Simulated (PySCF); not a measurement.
# Computed properties of trans-1,3,3,3-tetrafluoropropene (C₃H₂F₄), SMILES F/C=C/C(F)(F)F

trans-1,3,3,3-tetrafluoropropene (C₃H₂F₄), SMILES FC(/C=C/F)(F)F. Geometry: B3LYP-D3(BJ)/def2-SVP. One conformer was computed; it need not be the lowest. All values are computed for the isolated molecule unless a solvent is named; none is compared with measurement here.

**Structure.** The optimised structure has Cs symmetry. All 21 harmonic modes at B3LYP-D3(BJ)/def2-SVP (PySCF) are real, so it is a minimum. With heavy atoms numbered as in [F:1]/[CH:2]=[CH:3]/[C:4]([F:5])([F:6])[F:7], the shortest bond between them is F1–C2 at 1.327 Å and the longest C3–C4 at 1.492 Å.

**Vibrations.** The strongest infrared lines (harmonic, unscaled, degenerate partners summed) lie at 1131 cm⁻¹ (310 km/mol, C 51 %, F 28 %, H 20 %), 1194 cm⁻¹ (303 km/mol, C 78 %, F 22 %), 1772 cm⁻¹ (181 km/mol, C 91 %). The softest mode is at 82 cm⁻¹ and the zero-point energy is 31.4 kcal/mol.

**Electronic structure.** HF/def2-TZVP (PySCF) places the frontier levels at -11.46 and 3.26 eV, a gap of 14.72 eV, and gives a dipole moment of 1.28 D and a mean polarisability of 35.9 bohr³. PBE/def2-TZVP (PySCF) at the same geometry gives -7.21 and -1.75 eV, so its gap is 9.26 eV narrower. An orbital gap is neither the optical nor the fundamental gap.

**Excitations.** TDDFT-M06-2X/def2-SVPD (PySCF) has S1 at 7.68 eV (161 nm, f = 0.364, bright); the most intense of the 10 singlets computed lies at 7.68 eV (f = 0.36). T1 (TDA) is at 4.74 eV. TDDFT-PBE/def2-SVPD (PySCF) puts S1 at 7.27 eV. No vertical singlet excitation falls in the visible range (under 3.1 eV).

**NMR.** GIAO shifts at HF/pcSseg-1 (PySCF) (non-relativistic, atoms alike by connectivity averaged): ¹³C from 112.3 to 168.0 ppm against TMS; ¹H from 6.2 to 7.8 ppm against TMS; ¹⁹F from -101.6 to -51.3 ppm against CFCl3.

**Solvation.** SMD-M06-2X/6-31G* (PySCF) gives 1.3 kcal/mol in water, -1.0 kcal/mol in toluene, -1.8 kcal/mol in ethylethanoate (1 M in both phases, gas-phase geometry); of these solvents ethylethanoate holds the molecule best.
